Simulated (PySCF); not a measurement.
C5H5Cl. Atoms are numbered in the order given.

```xyz
11

C      1.6970    -1.3565     0.0000
C      0.4834    -0.7584     0.0000
Cl    -0.9800    -1.7499     0.0000
C      0.2460     0.6416     0.0000
C      0.0201     1.8486     0.0000
C     -0.2437     3.2777     0.0000
H      1.7888    -2.4512     0.0000
H      2.6063    -0.7391     0.0000
H      0.1913     3.7694    -0.8957
H      0.1913     3.7694     0.8957
H     -1.3346     3.4833     0.0000
```
Charge 0, spin multiplicity 1.

Coordinates come from a PBE-D3(BJ)/def2-SVP optimisation. The structure was generated by enumeration, and PubChem lists no compound with its InChIKey, so it may never have been made.

These are ωB97X/def2-TZVP in PySCF values and carry that method's errors.

ESP charges are fitted to the potential on shells at 1.4 to 2.0 van der Waals radii. Atomic charges (e):

```csv
atom,IAO,ESP fit,Löwdin,meta-Löwdin,Mulliken
C1,-0.30,-0.47,-0.18,-0.24,-0.31
C2,0.01,0.26,-0.46,0.04,0.01
Cl3,-0.05,-0.10,0.37,-0.07,-0.08
C4,-0.08,-0.36,-0.09,-0.09,-0.09
C5,0.00,0.26,-0.07,-0.01,0.04
C6,-0.42,-0.63,-0.28,-0.33,-0.34
H7,0.17,0.20,0.13,0.14,0.16
H8,0.17,0.22,0.14,0.14,0.15
H9,0.17,0.20,0.15,0.14,0.16
H10,0.17,0.20,0.15,0.14,0.16
H11,0.17,0.21,0.15,0.14,0.16
```

Computed Mayer and Wiberg (Löwdin basis) orders of the bonds:
```
bond    Mayer  Wiberg
------  -----  ------
C1–C2    1.84    2.04
C2–Cl3   1.14    1.57
C2–C4    1.02    1.33
C4–C5    2.88    2.68
C5–C6    0.83    1.38
C1–H7    0.96    0.89
C1–H8    0.96    0.88
C6–H9    0.98    0.88
C6–H10   0.98    0.88
C6–H11   0.98    0.88
```
